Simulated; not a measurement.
The numbers below are computed, except where a source is named.
Kr13+, 23 electrons, occupied as [Ar] 3d5.

Code: a radial shooting solver on a logarithmic mesh with Libxc functionals. Model: scalar-relativistic Kohn-Sham, exchange-only B88, spin-polarised, spherical densities, finite nucleus; open shells are filled with parallel spins first; Fermi nuclear charge, rms radius 4.1884 fm.

Energy parts (hartree):
total: -2713.97085
kinetic: 2779.39002
electron-nucleus: -6229.58514
Hartree: 820.31293
exchange: -84.08866

Orbitals (lengths in bohr, moments of r in powers of bohr):
| orbital | occ. | eigenvalue (hartree) | <r^2> |
|---|---|---|---|
| 1s up | 1 | -534.3314 | 0.002319 |
| 1s down | 1 | -534.3299 | 0.002319 |
| 2s up | 1 | -82.57135 | 0.03958 |
| 2s down | 1 | -82.27550 | 0.03940 |
| 2p up | 3 | -74.63951 | 0.03126 |
| 2p down | 3 | -74.41823 | 0.03107 |
| 3s up | 1 | -22.16623 | 0.2846 |
| 3s down | 1 | -21.74510 | 0.2879 |
| 3p up | 3 | -19.61457 | 0.2871 |
| 3p down | 3 | -19.18931 | 0.2915 |
| 3d up | 5 | -15.55435 | 0.2617 |
| 3d down | 0 | -15.07893 | 0.2690 |

The highest occupied level is 3d up at -423.26 eV. The density falls to 0.001 e/bohr^3 at r = 1.48 bohr.

Cost: the calculation behind this took 0.18 s on one thread (processor not recorded).
